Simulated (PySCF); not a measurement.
## Nuclear quadrupole coupling in `C=CCC[S@@](=O)[O-]`

C4H7O2S (charge -1).
Numbering: `[CH2:1]=[CH:2][CH2:3][CH2:4][S@@:5](=[O:6])[O-:7]` (hydrogens: H8, H9 on C1; H10 on C2; H11, H12 on C3; H13, H14 on C4)

Structure used (GFN2-xTB), in Å, numbered top down from 1:
```
atom  x, y, z in Å
C1    -2.0860    0.9907   -1.0794
C2    -1.4345    0.0369   -0.4318
C3    -0.2524    0.2474    0.4459
C4     0.9925   -0.3569   -0.1784
S5     2.4199   -0.3521    1.1467
O6     1.7129   -0.9606    2.3121
O7     3.3948   -1.2851    0.5119
H8    -1.8187    2.0300   -0.9683
H9    -2.9073    0.7820   -1.7487
H10   -1.7258   -0.9980   -0.5738
H11   -0.3889   -0.2497    1.4125
H12   -0.0924    1.3137    0.6262
H13    1.3388    0.2029   -1.0482
H14    0.8464   -1.4016   -0.4488
```

Field gradients from the PBE0/pcSseg-1 density (PySCF, non-relativistic), principal values in atomic units, ordered |Vxx| ≤ |Vyy| ≤ |Vzz|:

```json
{"atom": "S5", "Vxx": "0.7650", "Vyy": "1.2306", "Vzz": "-1.9956"}
{"atom": "O6", "Vxx": "-0.3770", "Vyy": "-0.9904", "Vzz": "1.3674"}
{"atom": "O7", "Vxx": "-0.4548", "Vyy": "-0.9576", "Vzz": "1.4125"}
```

**Question.** Find the asymmetry η = (Vxx − Vyy)/Vzz and the couplings χ = eQV/h (234.96 MHz × Q in barn × V in au), with Q(33S) = −0.0678 b, Q(17O) = −0.0256 b.

**Answer.** 
```json
{"atom": "S5", "environment": "sulfur bonded to C and 2 O", "nucleus": "33S", "η": "0.23", "χzz (MHz)": "31.79", "χxx (MHz)": "-12.19", "χyy (MHz)": "-19.60"}
{"atom": "O6", "environment": "oxygen bonded to S", "nucleus": "17O", "η": "0.45", "χzz (MHz)": "-8.22", "χxx (MHz)": "2.27", "χyy (MHz)": "5.96"}
{"atom": "O7", "environment": "oxygen bonded to S", "nucleus": "17O", "η": "0.36", "χzz (MHz)": "-8.50", "χxx (MHz)": "2.74", "χyy (MHz)": "5.76"}
```

**Question.** What is Vzz at O7 in SI units (1 au = 9.71736 × 10²¹ V/m²)?

**Answer.** 1.4125 au = 13.726 × 10²¹ V/m².

Were the hydrogens deuterons (Q(2H) = 0.00286 b), χzz would run from 195 kHz (H11) to 228 kHz (H9 and H8).

Isolated species at its GFN2-xTB geometry (one conformer only). The pcSseg-1 basis has no diffuse functions, a weakness for an anion. GFN2-xTB bond lengths can be off by several hundredths of an ångström, more for odd bonds, and the gradients follow them. With so small a basis the couplings can be 20 % off.

The PBE0/pcSseg-1 NMR shielding run behind this (14 atoms in its input) took 30 s on one thread of Intel Xeon at 2.7 GHz, with a peak memory of 0.74 GiB. The host was shared, so the time is rough.
